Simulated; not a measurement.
The numbers below are computed, except where a source is named.
C II, configuration [He] 2s2 2p1.

Code: a radial shooting solver on a logarithmic mesh with Libxc functionals. Model: non-relativistic Kohn-Sham, r2SCAN, spin-polarised, spherical densities, point nucleus; open shells are filled with parallel spins first; meta-GGA in the generalised Kohn-Sham scheme.

Energy parts (hartree):
total: -37.38111
kinetic: 37.27506
electron-nucleus: -84.83771
Hartree: 14.97728
exchange-correlation: -4.79573

Orbitals (lengths in bohr, moments of r in powers of bohr; <r^-3> diverges for s and p1/2; r(max) is where P^2 peaks):
1s up: occ. 1; eigenvalue (hartree) -10.74817; r(max) 0.1742
1s down: occ. 1; eigenvalue (hartree) -10.72349; r(max) 0.1741
2s up: occ. 1; eigenvalue (hartree) -1.00653; r(max) 1.169
2s down: occ. 1; eigenvalue (hartree) -0.91604; r(max) 1.188
2p up: occ. 1; eigenvalue (hartree) -0.65294; <r^-3> 2.242; r(max) 1.115
2p down: occ. 0; eigenvalue (hartree) -0.56817; <r^-3> 2.092; r(max) 1.155

The highest occupied level is 2p up at -17.767 eV. The density falls to 0.001 e/bohr^3 at r = 3.16 bohr. The spin density at the nucleus is 0.0174 e/bohr^3 (1s -0.2149, 2s 0.2323), a Fermi contact field of 0.912 T. The electron density at the nucleus is 128.9 e/bohr^3. Virial ratio -V/T = 2.00285.

Timing: the run behind this took 0.07 s of wall time on one thread (processor not recorded).
